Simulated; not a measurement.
Bh, configuration [Rn] 5f14 6d5 7s2 (the NIST ground configuration).

All-electron calculation, Dirac Kohn-Sham, PBE, spin-unpolarised, spherical densities, point nucleus; open shells are shared between the two j in proportion to 2j + 1. Program: a radial shooting solver on a logarithmic mesh with Libxc functionals.

Energy parts (eV):
| part | energy |
|---|---|
| total | -1139756.86 |
| kinetic | 1575167.87 |
| electron-nucleus | -3109734.59 |
| Hartree | 412290.40 |
| exchange-correlation | -17480.55 |

Orbitals (lengths in bohr, moments of r in powers of bohr):
\begin{tabular}{lrrrr}
orbital & occ. & eigenvalue (eV) & <r> & small-component weight \\ \hline
1s1/2 & 2 & -170166.4 & 0.01063 & 1.85e-01 \\
2s1/2 & 2 & -33818.53 & 0.04373 & 4.51e-02 \\
2p1/2 & 2 & -32717.23 & 0.03450 & 4.52e-02 \\
2p3/2 & 4 & -24296.70 & 0.04706 & 3.52e-02 \\
3s1/2 & 2 & -8931.748 & 0.1153 & 1.58e-02 \\
3p1/2 & 2 & -8441.129 & 0.1074 & 1.57e-02 \\
3p3/2 & 4 & -6425.517 & 0.1297 & 1.27e-02 \\
3d3/2 & 4 & -5716.622 & 0.1109 & 1.26e-02 \\
3d5/2 & 6 & -5354.483 & 0.1171 & 1.20e-02 \\
4s1/2 & 2 & -2477.535 & 0.2480 & 6.04e-03 \\
4p1/2 & 2 & -2249.177 & 0.2445 & 5.93e-03 \\
4p3/2 & 4 & -1685.688 & 0.2860 & 4.79e-03 \\
4d3/2 & 4 & -1345.871 & 0.2781 & 4.56e-03 \\
4d5/2 & 6 & -1251.049 & 0.2894 & 4.32e-03 \\
4f5/2 & 6 & -803.8592 & 0.2696 & 3.97e-03 \\
4f7/2 & 8 & -776.5284 & 0.2749 & 3.86e-03 \\
5s1/2 & 2 & -607.2114 & 0.4960 & 2.21e-03 \\
5p1/2 & 2 & -509.7754 & 0.5077 & 2.09e-03 \\
5p3/2 & 4 & -354.9542 & 0.5921 & 1.64e-03 \\
5d3/2 & 4 & -217.5161 & 0.6347 & 1.40e-03 \\
5d5/2 & 6 & -195.2008 & 0.6614 & 1.31e-03 \\
6s1/2 & 2 & -97.4708 & 1.052 & 5.93e-04 \\
6p1/2 & 2 & -65.6441 & 1.146 & 4.97e-04 \\
6p3/2 & 4 & -37.8874 & 1.405 & 3.31e-04 \\
5f5/2 & 6 & -37.8295 & 0.8219 & 8.55e-04 \\
5f7/2 & 8 & -33.7500 & 0.8442 & 8.17e-04 \\
7s1/2 & 2 & -7.3801 & 2.875 & 7.42e-05 \\
6d3/2 & 2 & -5.4565 & 2.098 & 1.47e-04 \\
6d5/2 & 3 & -3.8207 & 2.314 & 1.21e-04 \\
7p1/2 & 0 & -2.3667 & 3.901 & 3.77e-05 \\
7p3/2 & 0 & -0.9042 & 5.438 & 1.81e-05 \\
\end{tabular}

The highest occupied level is 6d5/2 at -3.821 eV. Summed over all electrons, <r^2> = 85.08 bohr^2, which gives a Langevin (diamagnetic) susceptibility term of -67.4 x 10^-6 cm^3/mol.

The calculation behind this took 0.43 s (wall time) on one thread (processor not recorded).
